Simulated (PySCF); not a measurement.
## What settings do to a single point of Pt2

The sound run of Pt2 (triplet) uses PySCF 2.14.0, UKS PBE, Pt def2-SVP with ECP60; non-relativistic Hamiltonian with scalar-relativistic core potentials where named; density fitting; no spin-orbit coupling, grid (50, 194), threshold 1e-8 Eh and 55 cycles, at the relaxed geometry:

```xyz
2

Pt    0.0000    0.0000    1.1776
Pt    0.0000    0.0000   -1.1776
```

There Pt1 has a Mulliken charge of 0.00 e and the dipole about the centre of mass is 0.00 D. Each run below changes one thing and starts from free metal ions and neutral atoms unless it says otherwise; with 55 cycles, smearing, a level shift and second-order steps follow where DIIS fails, and their cycles count. Energy shifts count from the sound run.

| change | outcome | cycles | energy shift (eV) | largest force component (eV/Å) | charge on Pt1 (e) | dipole about the centre of mass (D) |
| --- | --- | --- | --- | --- | --- | --- |
| charge changed by -3, spin kept, limit 90 cycles | refused | – | – | – | – | – |
| grid (30, 86) | converged | 8 | 0.0989 | 0.30 | 0.00 | 0.00 |
| Pt2 put 0.8 Å from Pt1, limit 70 cycles | converged | 9 | 965.64 | 4627.88 | 0.00 | 0.00 |

**Question.** One further run converged with energy shift (eV) 0.23, largest force component (eV/Å) 3.65, charge on Pt1 (e) 0.00, dipole about the centre of mass (D) 0.00. Which change was it?
A. all coordinates × 0.94
B. threshold 1e-05
C. start from a density of up to 30 smeared cycles (not counted)

**Answer.** A.

**Question.** And the other changes listed?

**Answer.** 
| change | outcome | cycles | energy shift (eV) | largest force component (eV/Å) | charge on Pt1 (e) | dipole about the centre of mass (D) |
| --- | --- | --- | --- | --- | --- | --- |
| threshold 1e-05 | converged | 6 | 0.0000 | 0.00 | 0.00 | 0.00 |
| start from a density of up to 30 smeared cycles (not counted) | converged | 9 | 0.0000 | 0.00 | 0.00 | 0.00 |

Unsound on purpose, so not properties of the compound: Pt2 put 0.8 Å from Pt1, limit 70 cycles.

Started from ions, an open shell can land on another state than the sound run's, and that then enters the shifts.

Forces carry noise of the integration grid, about 0.01 to 0.03 eV/Å.

Open shells may have lower solutions than the one found.

Cost: 7 of the runs behind this (PySCF; inputs of 2 atoms) took 1.3 to 9.4 s of wall time each (median 1.6 s), on 2 threads of Arm Neoverse V1. The hosts were shared with other jobs.
